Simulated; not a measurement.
# Nudged elastic band run: CH4ClNOSi

The input (input.yaml):

```yaml
crystal:
  periodic: [false, false, false]
  atoms:
    - { symbol: "N", position_ang: [0.881317, 0.916425, -1.159571] }
    - { symbol: Si, position_ang: [0.108272, -0.347556, -0.262931] }
    - { symbol: Cl, position_ang: [0.80855, -2.170009, -1.03635] }
    - { symbol: C, position_ang: [-0.558198, -0.252162, 1.435042] }
    - { symbol: O, position_ang: [-1.523869, -0.22813, 0.204781] }
    - { symbol: H, position_ang: [0.401845, 1.822688, -1.2019] }
    - { symbol: H, position_ang: [1.288471, 0.675449, -2.068417] }
    - { symbol: H, position_ang: [-0.610067, 0.689629, 2.013169] }
    - { symbol: H, position_ang: [-0.707921, -1.152534, 2.059277] }
basis:
  gaussian: { orbitals: cc-pVDZ }
hamiltonian:
  xc: blyp
neb:
  order_check: false
  images: 5
  f_tol: 0.05
  max_iterations: 60
  final_atoms:
    - { symbol: "N", position_ang: [0.70333928, 0.9097178, -1.0796959] }
    - { symbol: Si, position_ang: [0.24609369, -0.40781626, -0.06073122] }
    - { symbol: Cl, position_ang: [0.31750596, -2.13781564, -1.28861567] }
    - { symbol: C, position_ang: [0.04925328, -0.08413449, 1.7170774] }
    - { symbol: O, position_ang: [-1.4731775, -0.3633586, 0.54248743] }
    - { symbol: H, position_ang: [1.1121056, 1.74822435, -0.65760574] }
    - { symbol: H, position_ang: [1.01040943, 0.76080442, -2.04273978] }
    - { symbol: H, position_ang: [-1.8272104, 0.55275494, 0.54068399] }
    - { symbol: H, position_ang: [-0.04991934, -1.02457652, 2.31223949] }
  initial_path:
    images:
      - { positions_ang: [[0.881317, 0.916425, -1.159571], [0.108272, -0.347556, -0.262931], [0.80855, -2.170009, -1.03635], [-0.558198, -0.252162, 1.435042], [-1.523869, -0.22813, 0.204781], [0.401845, 1.822688, -1.2019], [1.288471, 0.675449, -2.068417], [-0.610067, 0.689629, 2.013169], [-0.707921, -1.152534, 2.059277]] }
      - { positions_ang: [[0.92294104, 0.91354344, -1.09478193], [0.24762138, -0.36446955, -0.19914748], [0.65804719, -2.14247207, -1.08107682], [-0.47272038, -0.24760536, 1.45134472], [-1.36785585, -0.1685873, 0.22009052], [0.3171501, 1.74337447, -1.12227881], [1.22108124, 0.67291672, -2.02501436], [-0.78077635, 0.69534181, 1.76505146], [-0.65708837, -1.14824217, 2.0689127]] }
      - { positions_ang: [[0.96456508, 0.91066188, -1.02999286], [0.38697076, -0.38138309, -0.13536395], [0.50754439, -2.11493514, -1.12580364], [-0.38724275, -0.24304873, 1.46764744], [-1.2118427, -0.1090446, 0.23540003], [0.23245519, 1.66406094, -1.04265762], [1.15369148, 0.67038444, -1.98161172], [-0.9514857, 0.70105462, 1.51693391], [-0.60625575, -1.14395033, 2.0785484]] }
      - { positions_ang: [[1.00618913, 0.90778032, -0.96520379], [0.52632014, -0.39829664, -0.07158043], [0.35704158, -2.08739821, -1.17053046], [-0.30176513, -0.23849209, 1.48395016], [-1.05582955, -0.04950189, 0.25070955], [0.14776029, 1.58474742, -0.96303643], [1.08630172, 0.66785216, -1.93820907], [-1.12219506, 0.70676743, 1.26881637], [-0.55542312, -1.1396585, 2.08818411]] }
      - { positions_ang: [[0.90523918, 0.90842615, -1.00336783], [0.43291132, -0.40146984, -0.06796403], [0.34386304, -2.10420402, -1.2098922], [-0.18475899, -0.18703955, 1.56165924], [-1.19494553, -0.1541208, 0.34796884], [0.46920873, 1.63923973, -0.8612262], [1.06100429, 0.69883625, -1.97305264], [-1.35720017, 0.65542994, 1.02610558], [-0.38692186, -1.10129784, 2.16286924]] }
      - { positions_ang: [[0.80428923, 0.90907197, -1.04153187], [0.3395025, -0.40464305, -0.06434762], [0.3306845, -2.12100983, -1.24925393], [-0.06775286, -0.13558702, 1.63936832], [-1.33406152, -0.2587397, 0.44522813], [0.79065716, 1.69373204, -0.75941597], [1.03570686, 0.72982033, -2.00789621], [-1.59220529, 0.60409244, 0.78339478], [-0.2184206, -1.06293718, 2.23755437]] }
      - { positions_ang: [[0.70333928, 0.9097178, -1.0796959], [0.24609369, -0.40781626, -0.06073122], [0.31750596, -2.13781564, -1.28861567], [0.04925328, -0.08413449, 1.7170774], [-1.4731775, -0.3633586, 0.54248743], [1.1121056, 1.74822435, -0.65760574], [1.01040943, 0.76080442, -2.04273978], [-1.8272104, 0.55275494, 0.54068399], [-0.04991934, -1.02457652, 2.31223949]] }
```

Launched with:

```bash
$ dft run input.yaml --threads 2 --pin off --max-ram 3072MiB --backend cpu --events-out ev --progress --plain --runs-dir out
```

Output, in part (warnings, iteration lines, the closing report on the highest movable image, with atoms numbered from 0):

```
NEB end point (image 0): max|allowed force component| = 1.802e-2 eV/Å (the criterion of neb.relax_end_points is 1.000e-2)
NEB end point (image 6): max|allowed force component| = 2.238e-2 eV/Å (the criterion of neb.relax_end_points is 1.000e-2)
NEB iter   1: max|band force component| = 1.436e1 eV/Å  barrier→ = 4.5022 eV  barrier← = 2.4179 eV  Δτ_max = 0.1976 Å  (199 SCF iters)
NEB iter   2: max|band force component| = 4.169e0 eV/Å  barrier→ = 3.2802 eV  barrier← = 1.1959 eV  Δτ_max = 0.1936 Å  (173 SCF iters)
NEB iter   3: max|band force component| = 2.185e0 eV/Å  barrier→ = 2.6119 eV  barrier← = 0.5276 eV  Δτ_max = 0.1838 Å  (164 SCF iters)
NEB iter   4: max|band force component| = 9.258e-1 eV/Å  barrier→ = 2.4260 eV  barrier← = 0.3417 eV  Δτ_max = 0.0680 Å  (158 SCF iters)
NEB iter   5: max|band force component| = 4.592e-1 eV/Å  barrier→ = 2.3735 eV  barrier← = 0.2892 eV  CI = image 4  Δτ_max = 0.1825 Å  (153 SCF iters)
NEB iter   6: max|band force component| = 1.149e0 eV/Å  barrier→ = 2.4646 eV  barrier← = 0.3803 eV  CI = image 4  Δτ_max = 0.1003 Å  (160 SCF iters)
NEB iter   7: max|band force component| = 7.697e-1 eV/Å  barrier→ = 2.4944 eV  barrier← = 0.4100 eV  CI = image 4  Δτ_max = 0.1986 Å  (157 SCF iters)
NEB iter   8: max|band force component| = 1.095e0 eV/Å  barrier→ = 2.5439 eV  barrier← = 0.4596 eV  CI = image 4  Δτ_max = 0.0985 Å  (159 SCF iters)
NEB iter   9: max|band force component| = 3.663e-1 eV/Å  barrier→ = 2.5039 eV  barrier← = 0.4196 eV  CI = image 4  Δτ_max = 0.0286 Å  (157 SCF iters)
NEB iter  10: max|band force component| = 3.672e-1 eV/Å  barrier→ = 2.5015 eV  barrier← = 0.4171 eV  CI = image 4  Δτ_max = 0.0143 Å  (159 SCF iters)
NEB iter  11: max|band force component| = 6.785e-2 eV/Å  barrier→ = 2.4997 eV  barrier← = 0.4153 eV  CI = image 4  Δτ_max = 0.0286 Å  (153 SCF iters)
NEB iter  12: max|band force component| = 1.004e-1 eV/Å  barrier→ = 2.4977 eV  barrier← = 0.4133 eV  CI = image 4  Δτ_max = 0.0143 Å  (157 SCF iters)
NEB iter  13: max|band force component| = 5.282e-2 eV/Å  barrier→ = 2.4969 eV  barrier← = 0.4125 eV  CI = image 4  Δτ_max = 0.0143 Å  (152 SCF iters)
NEB iter  14: max|band force component| = 3.513e-2 eV/Å  barrier→ = 2.4962 eV  barrier← = 0.4118 eV  CI = image 4  Δτ_max = 0.0143 Å  (153 SCF iters)
NEB iter  15: max|band force component| = 7.994e-2 eV/Å  barrier→ = 2.4956 eV  barrier← = 0.4112 eV  CI = image 4  Δτ_max = 0.0286 Å  (34 SCF iters)
NEB iter  16: max|band force component| = 6.859e-2 eV/Å  barrier→ = 2.4947 eV  barrier← = 0.4104 eV  CI = image 4  Δτ_max = 0.0286 Å  (154 SCF iters)
NEB iter  17: max|band force component| = 6.129e-2 eV/Å  barrier→ = 2.4943 eV  barrier← = 0.4100 eV  CI = image 4  Δτ_max = 0.0200 Å  (157 SCF iters)
NEB iter  18: max|band force component| = 1.697e-2 eV/Å  barrier→ = 2.4943 eV  barrier← = 0.4099 eV  CI = image 4  Δτ_max = 0.0000 Å  (292 SCF iters)
Total energy: -25036.86871243 eV, -920.0879545828 hartree
Atom 0 at     0.973704     0.851950    -1.087168 Å, force    -0.003595    -0.003190     0.000577 eV/Å
Atom 1 at     0.124955    -0.332738    -0.160881 Å, force     0.001176     0.001641     0.000203 eV/Å
Atom 2 at     0.428552    -2.171927    -1.119917 Å, force    -0.000113     0.000025    -0.000091 eV/Å
Atom 3 at    -0.156252    -0.109685     1.645269 Å, force     0.000352    -0.000166     0.000179 eV/Å
Atom 4 at    -1.585751    -0.210220     0.237290 Å, force     0.000150     0.000057    -0.000994 eV/Å
Atom 5 at     0.873772     1.836079    -0.816533 Å, force     0.000423     0.000041    -0.000910 eV/Å
Atom 6 at     1.040295     0.747467    -2.104079 Å, force     0.001437     0.001523     0.000604 eV/Å
Atom 7 at    -1.376505     0.415132     1.184804 Å, force     0.000143     0.000043     0.000441 eV/Å
Atom 8 at    -0.234370    -1.072258     2.204314 Å, force     0.000028     0.000026    -0.000011 eV/Å
Dipole moment:     0.223999     0.361995    -0.201310 e Å
```

The run converged. The band force fell under the threshold earlier too, but the program's further tests of the path sent the band on. A vibrational analysis at the climbing image gives one clearly imaginary mode, 1215i cm⁻¹: a first-order saddle point. The orbitals stay closed-shell, which can raise the energy where a bond breaks towards radicals; this wasn't checked here.

Final band (atoms are numbered from 1 in the order of the input):

| image | path coordinate (Å) | energy (eV) | C4–O5 (Å) | C4–H8 (Å) | O5–H8 (Å) |
| --- | --- | --- | --- | --- | --- |
| 0 | 0.00 | 0.00 | 1.56 | 1.11 | 2.22 |
| 1 | 0.50 | 0.01 | 1.56 | 1.11 | 2.21 |
| 2 | 1.01 | 0.26 | 1.61 | 1.09 | 2.07 |
| 3 | 1.51 | 1.42 | 1.87 | 1.11 | 1.68 |
| 4 | 2.02 | 2.49 | 2.01 | 1.41 | 1.15 |
| 5 | 2.59 | 2.20 | 2.05 | 2.02 | 0.98 |
| 6 | 3.16 | 2.08 | 1.94 | 2.30 | 0.98 |

Run time: 4.5 min on 2 threads of Arm Neoverse N1 (shared host), peak memory 0.15 GiB.
